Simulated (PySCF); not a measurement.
Mo(thiophene)(CO)3, C₇H₄MoO₃S (singlet state).
Bonds: Mo1–S2, Mo1–C3, Mo1–C4, Mo1–C5, Mo1–C6, Mo1–C11, Mo1–C13, Mo1–C15, S2–C3, S2–C6, C3–C4, C4–C5, C5–C6, C11–O12, C13–O14, C15–O16. Hydrogens: H7 on C3; H8 on C4; H9 on C5; H10 on C6.

Method: PBE0-D3(BJ)/def2-SVP geometry optimisation, gas phase, def2 core potentials past Kr in PySCF 2.14.0; density fitting, grid level 1; the optimiser is geomeTRIC in internal coordinates, started from a GFN2-xTB structure with every atom displaced at random (about 0.03 Å).

Step 0: E = -26124.3524 eV
```
atom  x, y, z in Å  |  force x, y, z in eV/Å
Mo1     0.0506    0.1596   -0.5258   -4.062   3.205  -0.395
S2      0.0155    1.5998    1.6294   -0.202   0.807  -0.139
C3      1.1964    0.3778    1.3278    6.173   3.539   0.893
C4      0.8335   -0.8907    1.3284   -5.897  -2.660   0.193
C5     -0.6996   -0.9141    1.3340    2.500   1.184   0.748
C6     -1.2193    0.4048    1.3925    0.332  -1.692   0.095
H7      2.3216    0.6527    1.5001   -2.161  -0.157  -0.580
H8      1.3851   -1.7776    1.3754    1.204  -1.281   0.085
H9     -1.3031   -1.7719    1.4974   -0.577  -1.005  -0.181
H10    -2.2442    0.6612    1.6148   -0.435   0.107  -0.284
C11     1.2794    0.9620   -1.7228    3.757   0.833  -1.724
O12     2.1465    1.4109   -2.3874   -1.941  -0.556   1.000
C13    -1.4479    1.0124   -1.7316    7.907  -4.411   6.209
O14    -2.2516    1.4385   -2.3125   -7.049   3.843  -5.232
C15    -0.0491   -1.2665   -1.7857    0.734   7.751   7.507
O16    -0.0480   -2.0927   -2.4676   -0.283  -9.505  -8.194
```

**Question.** Estimate the geometry and energy of step 1. (The exact step hangs on the optimiser's Hessian estimate; all steps are aligned on step 0, rigid shifts and turns removed.)

**Answer.** E = -26126.1112 eV, largest force 2.992 eV/Å
```
atom  x, y, z in Å  |  force x, y, z in eV/Å
Mo1     0.0252    0.2024   -0.5314   -0.547   0.267  -0.747
S2      0.0121    1.6216    1.6084   -0.096   0.246  -0.170
C3      1.2611    0.4124    1.3306    0.481  -0.226   0.263
C4      0.7544   -0.8860    1.3662   -1.269  -1.029   0.097
C5     -0.7018   -0.9212    1.3653    1.123   0.400   0.499
C6     -1.2206    0.3804    1.3860   -0.265  -0.258   0.111
H7      2.3100    0.6758    1.4412    0.064   0.162  -0.077
H8      1.3151   -1.8181    1.4247    0.339   0.173  -0.115
H9     -1.3128   -1.8152    1.4994    0.078   0.001  -0.287
H10    -2.2675    0.6276    1.5646    0.010   0.152  -0.236
C11     1.3387    1.0222   -1.7726    0.886   0.099  -0.313
O12     2.1365    1.5062   -2.4640   -0.805  -0.364   0.558
C13    -1.3929    1.0366   -1.6348    1.859  -1.369   1.265
O14    -2.2221    1.5097   -2.2372   -1.956   1.223  -1.355
C15    -0.0246   -1.3554   -1.7817    0.182   2.270   1.940
O16    -0.0450   -2.2327   -2.4982   -0.084  -1.748  -1.432
```

The energy changes by -1.7587 eV. The first-order estimate −F·Δx gives -3.1856 eV and the mean of the old and new forces, exact on a quadratic surface, -1.7813 eV. The step makes an angle of 68° with the force vector and moves no atom by more than 0.143 Å.

The cost below is that of the whole optimisation. Hardware: an Intel Xeon 6975P-C with one thread, shared host with 192 logical CPUs at a one-minute load of 27. Cost: 5.0 min wall, 1.1 GiB resident at most.
